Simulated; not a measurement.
Species: Rg0.375+. Configuration: 1s1.625 2s2 2p6 3s2 3p6 3d10 4s2 4p6 4d10 4f14 5s2 5p6 5d10 5f14 6s2 6p6 6d10 7s1 (fractional occupations, a model configuration). All-electron calculation, Dirac Kohn-Sham, PBE, spin-unpolarised, spherical densities, point nucleus. Program: a radial shooting solver on a logarithmic mesh with Libxc functionals.

Normalised radial functions P(r) = r R(r) (large component), r in bohr:

r	6d3/2	6d5/2
0.002129	0.0004	0.0001
0.002908	0.0008	0.0003
0.003973	0.0016	0.0006
0.005428	0.0032	0.0015
0.007356	0.0062	0.0033
0.01005	0.0124	0.0073
0.01373	0.0242	0.0158
0.01876	0.0457	0.0324
0.02562	0.0815	0.0621
0.03501	0.1333	0.1080
0.04744	0.1885	0.1621
0.06481	0.2151	0.1985
0.08855	0.1530	0.1607
0.121	-0.0302	0.0066
0.1653	-0.2429	-0.2006
0.2258	-0.2581	-0.2556
0.306	0.0363	-0.0169
0.418	0.3874	0.3302
0.5711	0.3193	0.3369
0.7802	-0.2082	-0.1108
1.066	-0.7253	-0.6231
1.445	-0.8634	-0.8215
1.973	-0.6732	-0.6992
2.696	-0.3844	-0.4413
3.683	-0.1626	-0.2125
5.032	-0.0487	-0.0756
6.874	-0.0090	-0.0177

6d3/2: eigenvalue -12.059 eV, 3 radial nodes at r = 0.116, 0.297, 0.701 bohr, <r> = 1.71 bohr, 90 % of the charge inside 2.60 bohr. 6d5/2: eigenvalue -9.132 eV, 3 radial nodes at r = 0.122, 0.310, 0.733 bohr, <r> = 1.87 bohr, 90 % of the charge inside 2.88 bohr.

Timing: the run behind this needed 0.31 s of wall time on one thread (processor not recorded).
